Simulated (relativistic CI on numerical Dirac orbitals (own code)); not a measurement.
**What each ingredient does to the levels of Rn LXXXIV**

Base calculation: Dirac-Coulomb-Breit CI, KLI orbitals optimised for each configuration, model QED, unscaled Slater integrals.

CI space (outside the closed core 1s2): 2s, 2p, 3s, 3p, 3d, 4s, 4p, 4d, 4f, 5s, 5p, 5d, 5f, 5g, 6s, 6p, 6d. Levels of other configurations are missing.

Variants: (1) non-relativistic limit. Shifts of the energy above 2s ²S1/2, in eV, for the lowest level and the first level of each name with at least 55 % of one term (blank where a level changes its place among those of its configuration and J or its character, or is not in the variant):

| Level | Base | Δ(1) |
| --- | --- | --- |
| 2s ²S1/2 | 0.0 | 0.0 |
| 2p ²P°1/2 | 252.7 | -91.7 |
| 2p ²P°3/2 | 3273.5 | -3112.5 |
| 3s ²S1/2 | 15901.0 | -2402.0 |
| 3p ²P°1/2 | 15967.5 | -2423.4 |
| 3p ²P°3/2 | 16870.0 | -3325.9 |
| 3d ²D3/2 | 16881.7 | -3318.2 |
| 3d ²D5/2 | 17120.4 | -3556.9 |
| 4s ²S1/2 | 21306.6 | -3102.6 |
| 4p ²P°1/2 | 21333.1 | -3110.5 |
| 4p ²P°3/2 | 21710.1 | -3487.5 |
| 4d ²D3/2 | 21715.2 | -3484.6 |
| 4d ²D5/2 | 21816.7 | -3586.1 |
| 4f ²F°5/2 | 21816.7 | -3585.6 |
| 4f ²F°7/2 | 21865.3 | -3634.2 |
| 5s ²S1/2 | 23747.9 | -3370.5 |
| 5p ²P°1/2 | 23761.0 | -3374.2 |
| 5p ²P°3/2 | 23952.1 | -3565.3 |
| 5d ²D3/2 | 23954.7 | -3563.8 |
| 5d ²D5/2 | 24006.7 | -3615.8 |
| 5f ²F°5/2 | 24006.7 | -3615.6 |
| 5g ²G7/2 | 24031.6 | -3640.5 |

At this charge energies of transitions that change n are usually good to better than 1 %, and those within a shell (Δn = 0) to a few per cent.

Ionisation energy from the two ground configurations alone: base 27900.8 eV. The NIST ASD value (theoretical) is 27903.1 eV.

Run times: of two timed runs behind this, the shorter took 0.22 s of wall time and the longer 1.1 s, on one thread (processor not recorded).
